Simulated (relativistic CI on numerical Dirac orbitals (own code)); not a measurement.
Fl²⁷⁺: q coefficients and field-shift factors

Method of calculation: Dirac-Coulomb-Breit CI, KLI orbitals optimised for each configuration, derivatives by finite differences, unscaled Slater integrals, QED left out (own radial code, finite nucleus).

Configuration list (outside the closed core [Xe] 4f14 5d10 6s2): 5f7. The list is cut by size and lacks configurations that can hold low levels.

With x = (α/α₀)² − 1 an excitation energy changes as ω = ω₀ + qx; K = 2q/ω₀ is the relative enhancement. Terms are leading LS components, so labels can repeat. The field-shift factor is F = δν/δ⟨r²⟩ for the transition from the lowest level.

Lowest level 5f7 6P°_7/2.

| Level | ω₀ (cm⁻¹) | q (cm⁻¹) | F (GHz/fm²) |
| --- | --- | --- | --- |
| 5f7 8S°_7/2 | 42251.9 | 44340 | 46.6 |
| 5f7 4D°_5/2 | 68126.6 | 44540 | 51.4 |
| 5f7 4H°_9/2 | 69647.4 | 41470 | 49.1 |
| 5f7 4K°_17/2 | 78521.0 | 42130 | 51.7 |
| 5f7 4H°_7/2 | 80868.0 | 55660 | 63.6 |
| 5f7 4H°_11/2 | 84697.8 | 45420 | 55.4 |
| 5f7 6P°_3/2 | 86160.3 | 55510 | 64.3 |
| 5f7 4H°_13/2 | 88661.1 | 44740 | 55.7 |
| 5f7 4G°_9/2 | 92807.5 | 45940 | 57.3 |
| 5f7 6I°_15/2 | 96990.9 | 51060 | 62.8 |
| 5f7 4D°_5/2 | 104846.0 | 53480 | 66 |
| 5f7 4D°_7/2 | 105411.7 | 80510 | 89.7 |
| 5f7 6G°_11/2 | 105704.4 | 47170 | 60.8 |
| 5f7 4H°_13/2 | 113562.7 | 46240 | 61.4 |
| 5f7 4D°_3/2 | 117094.9 | 56610 | 70.9 |
| 5f7 4G°_7/2 | 117272.6 | 51430 | 66.5 |
| 5f7 6D°_9/2 | 122981.2 | 91070 | 102 |
| 5f7 4D°_1/2 | 126468.6 | 55780 | 71.9 |
| 5f7 6I°_17/2 | 130410.4 | 94870 | 107 |
| 5f7 2G°_9/2 | 130652.7 | 52790 | 70.2 |
| 5f7 6P°_5/2 | 130753.8 | 93860 | 106 |
| 5f7 6I°_11/2 | 132725.0 | 94780 | 107 |
| 5f7 6D°_7/2 | 134299.4 | 98870 | 111 |

At this charge energies of transitions that change n are usually good to better than 1 %, and those within a shell (Δn = 0) to a few per cent. Terms inside the open d or f shell come out 10 to 20 % too wide with unscaled integrals.

Which transition from the lowest level has the largest |K|?

5f7 8S°_7/2 at 42251.9 cm⁻¹, K = 2.1.
